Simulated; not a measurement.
Reaction (hydrogenolysis of the Si–C bond): `C=N[SiH](C)Cl` + H₂ → `C=N[SiH2]Cl` + CH₄

Isolated molecules relaxed with PBE0-D4/def2-TZVP; ΔE leaves out vibrations. CBS: MP2 limit from def2 TZ/QZ plus the TZ coupled-cluster correction, frozen cores. This one scheme is used for every species. Functionals use def2-TZVPP. B3LYP here is the variant with VWN-RPA as its local correlation; programs differ in this. Each species was taken in one conformer, which may not be the lowest.

`C=N[SiH](C)Cl`:

Cartesian coordinates in Å:
```
C -2.214 0.007 0.025
N -1.128 -0.457 0.455
Si 0.389 -0.527 -0.368
C 1.657 0.410 0.602
Cl 0.266 0.283 -2.274
H -3.108 -0.007 0.659
H -2.339 0.443 -0.977
H 0.732 -1.957 -0.535
H 2.635 0.343 0.121
H 1.732 -0.002 1.611
H 1.379 1.463 0.678
```

H₂:

Cartesian coordinates in Å:
```
H -0.188 -0.316 0.064
H 0.188 0.316 -0.064
```

`C=N[SiH2]Cl`:

```xyz
8

C    -0.373   -1.283    0.751
N    -0.147   -0.786   -0.381
Si    0.270    0.841   -0.759
Cl    0.393    2.055    0.908
H    -0.330   -0.712    1.690
H    -0.631   -2.344    0.844
H     1.596    0.836   -1.411
H    -0.779    1.393   -1.641
```

CH₄:

Z-matrix (Å, degrees):
```
C
H 1 1.090
H 1 1.090 2 109.5
H 1 1.090 2 109.5 3 -120.0
H 1 1.090 2 109.5 3 120.0
```

(1) Is it downhill or uphill in electronic energy at CCSD(T)/CBS, and by how much? (Best estimate.)

(2) What do these levels give: PBE-D4, r2SCAN-D4, PBE0-D4, B3LYP-D4, ωB97X-V, ωB97M-V, PBE, CCSD(T)/def2-TZVPP, HF/def2-QZVPP, SCS-MP2/def2-QZVPP, MP2/CBS(def2), CCSD/CBS(def2)? (Estimate.)

Largest T1 diagnostic among the species: 0.012.

## Answers

(1) Computed: Downhill: ΔE = -13.6 kJ/mol.

(2) Computed: PBE-D4 -11.8, r2SCAN-D4 -11.8, PBE0-D4 -14.0, B3LYP-D4 -16.8, ωB97X-V -15.9, ωB97M-V -13.1, PBE -18.1, CCSD(T)/def2-TZVPP -16.1, HF/def2-QZVPP -38.0, SCS-MP2/def2-QZVPP -16.0, MP2/CBS(def2) -8.0, CCSD/CBS(def2) -17.7 kJ/mol.

The D4 term adds +9.9 kJ/mol with B3LYP and +5.5 kJ/mol with PBE0; it sums over pairs of atoms, weighted by their polarisabilities, and B3LYP, whose exchange is more repulsive, gets the larger term. In def2-TZVPP, CCSD(T) changes the Hartree–Fock value by +22.0 kJ/mol (the triples alone add +4.1 kJ/mol) and MP2 changes it by +27.6 kJ/mol.

Wall-clock times of runs on species here (2 to 11 atoms): B97M-V/def2-TZVPP single point (3 runs), 0.15 to 12 s each on 2 threads; PBE0-D4/def2-TZVPP single point (4 runs), 0.05 to 3.5 s each on 2 to 4 threads; B3LYP-D4/def2-TZVPP single point (4 runs), 0.1 to 5.5 s each on 2 to 4 threads; wB97X-V/def2-TZVPP single point (4 runs), 0.15 to 9.5 s each on 2 to 4 threads; PBE0-D4/def2-TZVP relaxation (4 runs), 0.15 to 37 s each on 2 to 4 threads; CCSD(T)/def2-TZVPP single point (4 runs), 0.1 s to 2.4 min each on 2 to 4 threads. They ran on Arm Neoverse V1 or Arm Neoverse V2 (where recorded). Some hosts were shared with other jobs. The program was a development build.
